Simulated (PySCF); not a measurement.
Screening by computed properties: pick the candidate that meets the target.

All species are isolated and taken at one optimised geometry, non-relativistic unless stated; the electronic structure was computed with PySCF and density fitting.

Dipoles, sizes and rotational constants follow the conformer. The torsions of the flexible species, by atom-mapped SMILES:
- `[SiH3:1][CH2:2][CH2:3][SiH2:4][O:5][C@:6]12[CH2:7][C@H:8]1[CH2:9]2`: Si1–C2–C3–Si4 180°, C2–C3–Si4–O5 179°, C3–Si4–O5–C6 176°, Si4–O5–C6–C7 36°
- `[CH3:1][O:2][CH2:3][c:4]1[n:5][o:6][cH:7][c:8]1[O:9][SiH3:10]`: C1–O2–C3–C4 74°, O2–C3–C4–N5 -69°, C7–C8–O9–Si10 3°
- `[CH3:1][N:2]([CH3:3])[C:4](=[O:5])[Si@:6]([CH3:7])([SiH3:8])[C:9]#[N:10]`: C1–N2–C4–O5 180°, N2–C4–Si6–C7 -66°
- `[CH2:1]=[CH:2][C:3]([CH:4]=[O:5])([CH2:6][SiH3:7])[CH2:8][SiH3:9]`: C1–C2–C3–C4 105°, C2–C3–C4–O5 96°, C2–C3–C6–Si7 63°, C2–C3–C8–Si9 179°

Question: Wanted: HOMO–LUMO gap between 6.5 eV and 6.7 eV (PBE0/pcSseg-1) and dipole moment above 2 D (PBE0/pcSseg-1), at GFN2-xTB geometries. Which candidate meets both?
A. `COCc1nocc1O[SiH3]`
B. `C=CC(C=O)(C[SiH3])C[SiH3]`
C. `[SiH3]CC[SiH2]O[C@]12C[C@H]1C2`
D. `CN(C(=O)[Si@]([SiH3])(C#N)C)C`

Answer: A. Computed values:
```csv
species,HOMO–LUMO gap,dipole moment
C=CC(C=O)(C[SiH3])C[SiH3],6.17 eV,2.45 D
CN(C(=O)[Si@]([SiH3])(C#N)C)C,6.29 eV,3.64 D
COCc1nocc1O[SiH3],6.63 eV,2.92 D
[SiH3]CC[SiH2]O[C@]12C[C@H]1C2,6.85 eV,0.92 D
```

Cost: 4 timed runs behind this (PBE0/pcSseg-1 NMR shielding; inputs of 19 to 23 atoms) took 55 s to 2.1 min of wall time each, on one thread of Arm Neoverse N1 or Arm Neoverse V2. The hosts were shared, so the times are rough.
